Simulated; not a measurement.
Values are calculated unless marked as measured or tabulated.
Kinetic energies: the exact non-interacting value of the Kohn-Sham orbitals and orbital-free approximations, as 100 (|E| - |E exact|)/|E exact|, negative where the magnitude is too small. Species: Ca+ [Ar] 4s1; Mt4+ [Rn] 5f14 6d5; Cd [Kr] 4d10 5s2. Code: a radial shooting solver on a logarithmic mesh with Libxc functionals. Model: non-relativistic Kohn-Sham, r2SCAN, spin-polarised, spherical densities, point nucleus; meta-GGA in the generalised Kohn-Sham scheme. Every spin shell is full or empty, so the densities are truly spherical. Functionals are evaluated on that one density, not self-consistently.

\begin{tabular}{lrrr}
functional & Ca+ & Mt4+ & Cd \\ \hline
exact (hartree) & 676.663 & 38380.4 & 5465.32 \\
Thomas-Fermi & -6.92 & -4.16 & -5.34 \\
von Weizsacker & -43.27 & -68.10 & -57.87 \\
TF + vW & +49.81 & +27.74 & +36.79 \\
TF + vW/9 & -0.61 & -0.62 & -0.66 \\
TF + vW/5 & +4.43 & +2.22 & +3.09 \\
LC94 & +0.11 & +0.05 & +0.09 \\
APBEK & +0.23 & +0.06 & +0.15 \\
Pearson & -1.38 & -0.74 & -0.91 \\
LKT & +28.02 & +14.19 & +19.52 \\
PG1 & +22.52 & +11.03 & +15.35 \\
DePristo-Kress & +0.05 & -0.19 & -0.07 \\
\end{tabular}

Cost: 3 timed runs behind this took 0.16 to 0.34 s of wall time each, on one thread (processor not recorded).
